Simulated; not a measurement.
Reactions of CH6N2Si (`C=N[SiH2]N`).

Gas-phase electronic energies from the program, PBE0-D4/def2-TZVP geometries. CCSD(T)/CBS adds triple-zeta CCSD(T) − MP2 to the extrapolated MP2 energy (def2 sets, frozen cores). This one scheme is used for every species. Functionals use def2-TZVPP. B3LYP here is the variant with VWN-RPA as its local correlation; programs differ in this. Elements past krypton have def2 core potentials. For Br, Se, Sn outer-core shells are correlated without core-valence functions, which leaves a few kJ/mol of doubt a bond. Scalar relativity is left out up to krypton. Each species was taken in one conformer, which may not be the lowest.

```tsv
reaction	PBE0-D4 (eV)	PBE-D4 (eV)	MP2/CBS(def2) (eV)	B3LYP-D4 (eV)	CCSD(T)/CBS(def2) (eV)
`C=N[SiH2]N` + `N[SiH](O)Cl` → `N[SiH2]O[SiH](N)Cl` + `C=N`	-0.79	-0.74	-0.80	-0.85	-0.84
`C=N[SiH2]N` + CH₃NH₂ → `NC[SiH2]N` + `C=N`	0.54	0.52	0.61	0.60	0.57
`C=N[SiH2]N` + `[OH][SnH3]` → `N[SiH2][O][SnH3]` + `C=N`	-0.81	-0.76	-0.86	-0.84	-0.88
`C=N[SiH2]N` + H₂S → `C=N[SiH2]S` + NH₃	-0.11	-0.14	-0.08	-0.04	-0.06
`C=N[SiH2]N` + `N[SiH](O)O` → `N[SiH2]O[SiH](N)O` + `C=N`	-0.83	-0.79	-0.83	-0.87	-0.86
`C=N[SiH2]N` + `N[SiH](F)S` → `N[SiH2]S[SiH](N)F` + `C=N`	-0.37	-0.37	-0.31	-0.29	-0.30
`C=N[SiH2]N` + `N[Si](O)(F)F` → `N[SiH2]O[Si](N)(F)F` + `C=N`	-0.80	-0.76	-0.82	-0.87	-0.85
`C=N[SiH2]N` + `CC[SeH]` → `C=N[SiH2]C` + `NC[SeH]`	0.91	0.86	1.04	0.94	0.99
`C=N[SiH2]N` + `[OH][Sn]([Cl])([Cl])[Br]` → `C=N[SiH](N)O` + `[Cl][SnH]([Cl])[Br]`	-1.01	-0.92	-0.96	-1.00	-0.97
```

Largest T1 diagnostic: 0.014, for `[OH][SnH3]`.

Wall-clock times of runs on species here (3 to 14 atoms): PBE-D4/def2-TZVPP single point (23 runs), 0.2 to 7 s each on 2 to 4 threads, plus one NVIDIA H100 GPU for 4 of the runs; PBE0-D4/def2-TZVP vibrational analysis (16 runs), 2.9 s to 2.3 min each on 2 to 4 threads, plus one NVIDIA H100 GPU for one of the runs. They ran on various AMD EPYC, Arm Neoverse and Intel Xeon processors (where recorded). Some hosts and some GPUs were shared, and the program was a development build.
